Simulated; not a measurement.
C₆H₁₂Al₂N₂S₂⁺, that is (Me2Al-mu-NCS)2 with one electron fewer. Charge 1, multiplicity 2. Geometry PBE-D4/def2-SVP; atoms count from 1.

```xyz
24

Al   -0.2266   -0.5467   -1.3376
C    -0.5121    0.6966   -2.8547
C    -0.2344   -2.5179   -1.5523
N     1.3104    0.0285   -0.2337
C     2.5326    0.0514   -0.4495
S     4.0701    0.0806   -0.7210
Al    0.2261    0.5518    1.3356
C     0.5095   -0.7154    2.8342
C     0.2386    2.5188    1.5798
N    -1.3119   -0.0115    0.2270
C    -2.5348   -0.0258    0.4394
S    -4.0733   -0.0433    0.7063
H     0.2775    0.5152   -3.6117
H    -1.5069    0.4883   -3.2980
H    -0.4642    1.7421   -2.4924
H    -1.2207   -2.8237   -1.9559
H     0.5641   -2.7966   -2.2693
H    -0.0547   -2.9984   -0.5706
H    -0.2793   -0.5434    3.5942
H     0.4584   -1.7549    2.4553
H     1.5052   -0.5162    3.2793
H     1.2249    2.8164    1.9897
H     0.0616    3.0153    0.6057
H    -0.5600    2.7890    2.3000
```

Single mean-field runs in def2-TZVP are fitted with def2-universal-jkfit.

Problem. Estimate the Mulliken populations from the PBE0/def2-TZVP orbitals of the program.

Solution. 
| atom | charge (e) | spin (α − β) |
| --- | --- | --- |
| Al1 | 0.33 | 0.02 |
| C2 | -0.48 | 0.17 |
| C3 | -0.48 | 0.18 |
| N4 | -0.15 | 0.06 |
| C5 | 0.18 | -0.03 |
| S6 | 0.06 | 0.10 |
| Al7 | 0.33 | 0.02 |
| C8 | -0.48 | 0.18 |
| C9 | -0.48 | 0.17 |
| N10 | -0.15 | 0.06 |
| C11 | 0.18 | -0.03 |
| S12 | 0.06 | 0.10 |
| H13 | 0.18 | 0.00 |
| H14 | 0.18 | 0.00 |
| H15 | 0.17 | 0.00 |
| H16 | 0.18 | 0.00 |
| H17 | 0.18 | 0.00 |
| H18 | 0.17 | 0.00 |
| H19 | 0.18 | 0.00 |
| H20 | 0.17 | 0.00 |
| H21 | 0.18 | 0.00 |
| H22 | 0.18 | 0.00 |
| H23 | 0.17 | 0.00 |
| H24 | 0.18 | 0.00 |
Mulliken values depend strongly on the basis.

Problem. Where does the spin sit?

Solution. Summed by element: Al 0.05, C 0.63, N 0.12, S 0.20, H 0.01, of 1 unpaired in all. Largest on single atoms: C8 0.18, C3 0.18, C2 0.17.

Problem. And the Mayer bond orders between heavy atoms (over 0.3)?

Solution. Al1–C2 0.95 (1.98 Å); Al1–C3 0.95 (1.98 Å); Al1–N4 0.64 (1.98 Å); Al1–N10 0.64 (1.98 Å); N4–C5 1.78 (1.24 Å); N4–Al7 0.64 (1.98 Å); C5–S6 2.24 (1.56 Å); Al7–C8 0.95 (1.98 Å); Al7–C9 0.95 (1.98 Å); Al7–N10 0.64 (1.98 Å); N10–C11 1.78 (1.24 Å); C11–S12 2.24 (1.56 Å).
